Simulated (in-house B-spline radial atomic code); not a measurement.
Lv⁺. Computed with a B-spline radial atomic code. Model: all-electron spherical atom, spin shells full or empty, radial basis limit, no spin-orbit coupling, Breit or QED, empty-state partial waves extrapolated as (l+1/2)^-4, RPA, G0W0 and static COHSEX of the highest shell as one setting changes (uncorrelated shells keep exact exchange).

Configuration taken from the isoelectronic series.

Empty levels are discrete states of a finite basis, so the steps are uneven.

Without the two-electron picture change, core correlation of heavy ions comes too large.

Given: element Lv; charge 1; filled core Rn; hamiltonian one-electron scalar X2C; mean-field start PBE0; highest l of empty states 9; nuclear rms radius 6.1226 fm; lowest nl shells left uncorrelated 0; highest mean-field shell 7p up; box radius 23.78 bohr.

Shell: 5f 7 7, 6d 5 5, 7s 1 1, 7p 3 0 (electrons up and down).

| highest empty level kept (hartree) | RPA correlation energy (hartree) | G0W0 level (eV) | G0W0 minus most complete (meV) | COHSEX level (eV) | linearised minus solved G0W0 (meV) |
| --- | --- | --- | --- | --- | --- |
| 1.33 | -0.36474 | -16.483 | 679.4 | -17.106 | -9.8 |
| 2.67 | -0.84185 | -16.676 | 486.3 | -17.52 | -11.4 |
| 4.67 | -1.3795 | -16.84 | 322.5 | -17.885 | -13 |
| 8 | -1.9368 | -16.955 | 208.3 | -18.143 | -14.2 |
| 13.33 | -2.4263 | -17.027 | 136.2 | -18.319 | -15 |
| 24 | -3.0602 | -17.082 | 81.1 | -18.457 | -15.7 |
| 40 | -3.9524 | -17.113 | 49.8 | -18.54 | -16.1 |
| 80 | -5.1871 | -17.137 | 25.5 | -18.603 | -16.4 |
| 160 | -6.3793 | -17.15 | 13 | -18.641 | -16.5 |
| 333.33 | ? | ? | ? | ? | ? |
| 800 | ? | ? | ? | ? | ? |
| 2666.7 | -9.9669 | -17.163 | 0 | -18.684 | -16.7 |

Q: What follows for highest empty level kept = 800?

A: RPA correlation energy -8.8452 hartree; G0W0 level -17.16 eV; G0W0 minus most complete 2.6 meV; COHSEX level -18.675 eV; linearised minus solved G0W0 -16.7 meV.

Q: What follows for highest empty level kept = 333.33?

A: RPA correlation energy -7.5393 hartree; G0W0 level -17.157 eV; G0W0 minus most complete 6.2 meV; COHSEX level -18.662 eV; linearised minus solved G0W0 -16.6 meV.

Time and hardware: 12 timed runs behind this needed 3.8 to 9.7 s of wall time each (median 7.5 s), on one thread of Arm Neoverse V1. The hosts were shared with other jobs, which can slow a run.
